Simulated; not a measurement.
Calculated with an electronic-structure code (gas phase, PBE0-D4/def2-TZVP geometries, no zero-point term in ΔE). CCSD(T)/CBS is the MP2 limit (def2-TZVPP, def2-QZVPP) plus CCSD(T) − MP2 in def2-TZVPP, frozen cores. DFT in def2-TZVPP. B3LYP here is the variant with VWN-RPA as its local correlation; programs differ in this. For Ge outer-core shells are correlated without core-valence functions, which leaves a few kJ/mol of doubt a bond. Scalar relativity is left out up to krypton. One conformer a species, not always the lowest.

Reaction (isomerisation): `[CH3][GeH]([F])[CH2]F` → `[CH3][Ge]([CH3])([F])[F]`

`[CH3][GeH]([F])[CH2]F`:

Cartesian coordinates in Å:
```
C 1.426 0.714 -0.457
Ge 0.263 -0.534 0.454
F 0.335 -0.140 2.156
C -1.625 -0.326 -0.064
F -1.896 0.998 -0.375
H 1.482 0.473 -1.520
H 1.029 1.723 -0.346
H 2.427 0.671 -0.030
H 0.695 -2.010 0.363
H -2.277 -0.630 0.759
H -1.859 -0.940 -0.940
```

`[CH3][Ge]([CH3])([F])[F]`:

Z-matrix (Å, degrees):
```
C
Ge 1 1.926
H 1 1.091 2 110.2
H 1 1.090 2 109.0 3 -119.7
H 1 1.091 2 110.2 3 120.6
C 2 1.926 1 121.3 3 -60.3
F 2 1.737 1 107.6 3 64.1
F 2 1.737 1 107.6 3 175.3
H 6 1.090 2 109.0 1 179.9
H 6 1.091 2 110.2 1 -60.4
H 6 1.091 2 110.2 1 60.2
```

```json
{"level": "B3LYP", "ΔE (eV)": "-2.03"}
{"level": "HF/CBS(def2)", "ΔE (eV)": "-2.15"}
```

(1) What does CCSD(T)/CBS give? (An estimate is asked.)

Largest T1 diagnostic among the species: 0.011.

Answers

(1) Computed: -2.15 eV. The listed levels differ from it by 0.12, 0.00 eV.

From PBE to PBE0 (25 % exact exchange), in def2-TZVPP and without D4, ΔE moves by −0.06 eV.

CCSD(T)/CBS has its own doubt, a few kJ/mol and more with outer-core shells, so smaller differences from it don't rank the levels.

Wall-clock times of runs on species here (11 atoms): PBE0-D4/def2-TZVPP single point (2 runs), 2.2 to 4.2 s each; MP2/def2-QZVPP single point (2 runs), 19 to 40 s each; PBE0-D4/def2-TZVP relaxation (2 runs), 21 to 51 s each; PBE0-D4/def2-TZVP vibrational analysis, 2.1 min; CCSD(T)/def2-TZVPP single point (2 runs), 2.7 to 6.8 min each. They ran on 4 threads of Arm Neoverse V1 or Intel Xeon Platinum 8488C. The hosts were shared with other jobs. The program was a development build.
